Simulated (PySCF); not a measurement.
Cost against size for one kind of job: GIAO PBE0/pcSseg-1 NMR shielding, non-relativistic, gas phase (PySCF 2.14.0, density-fitted response routines); work: shieldings, ring-centre shieldings, charges and field gradients. Hardware: an Arm Neoverse V2 with one thread, on a shared host. Times come from a shared host and carry two figures at best.

```csv
species (SMILES),atoms,electrons,basis functions,SCF cycles,wall time
F[C@H]1C=CCC1,13,46,137,13,?
O[SiH]1C=C[SiH2]C=C1,15,68,173,13,?
C=[C]1[SiH2][C@H](OC)[GeH2]1,17,88,200,12,36 s
C=NCc1cc(SC)co1,19,82,222,14,46 s
C=CCc1ncc(CO)s1,19,82,222,14,45 s
C=Cc1[se]ncc1C(F)(F)F,15,108,231,14,42 s
C=Cc1cpcpc1C(C)=O,19,94,241,17,?
```

Q: Estimate the withheld figures.

A: `F[C@H]1C=CCC1`: 10 s; `O[SiH]1C=C[SiH2]C=C1`: 20 s; `C=Cc1cpcpc1C(C)=O`: 71 s.

Q: Which species took longest, and how many times the shortest run?

A: `C=Cc1cpcpc1C(C)=O`, at 71 s: about 7.1 times the shortest (10 s).
